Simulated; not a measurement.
Polarisability of neutral mercury, [Hg], at imaginary frequency. All-electron calculation, non-relativistic Kohn-Sham, PBE, spin-polarised, spherical densities, point nucleus; relativity is left out, which matters for an element this heavy. Program: a radial shooting solver on a logarithmic mesh with Libxc functionals. Response by self-consistent Sternheimer equations with the Hartree and adiabatic LDA kernel.

w (hartree),alpha1(iw) (bohr^3),alpha2(iw) (bohr^5)
0.00266,58.77,632.3
0.0143,58.46,630.5
0.0360,56.76,620.2
0.0697,51.98,589.2
0.118,43.23,523.8
0.186,32.37,422.1
0.280,22.56,303.9
0.413,15.29,197.4
0.605,10.30,118.1
0.892,6.841,66.34
1.35,4.334,34.99
2.12,2.480,16.93
3.59,1.188,7.047
6.94,0.4362,2.198
17.5,0.1049,0.3858

Static values: alpha1 = 58.79 bohr^3 (8.711 angstrom^3; uncoupled 114.8), alpha2 = 632.4 bohr^5, alpha3 = 12370 bohr^7. C6 = 595.3, C8 = 34750, triple-dipole C9 = 23830 atomic units. One-pole (London) frequency 4 C6 / (3 alpha1^2) = 0.230 hartree, against 0.195 for minus the highest occupied eigenvalue. Recommended static value: 33.91 bohr^3 (Schwerdtfeger and Nagle, 2023 table).

Cost: the calculation behind this took 5.9 s of wall time on one thread (processor not recorded).
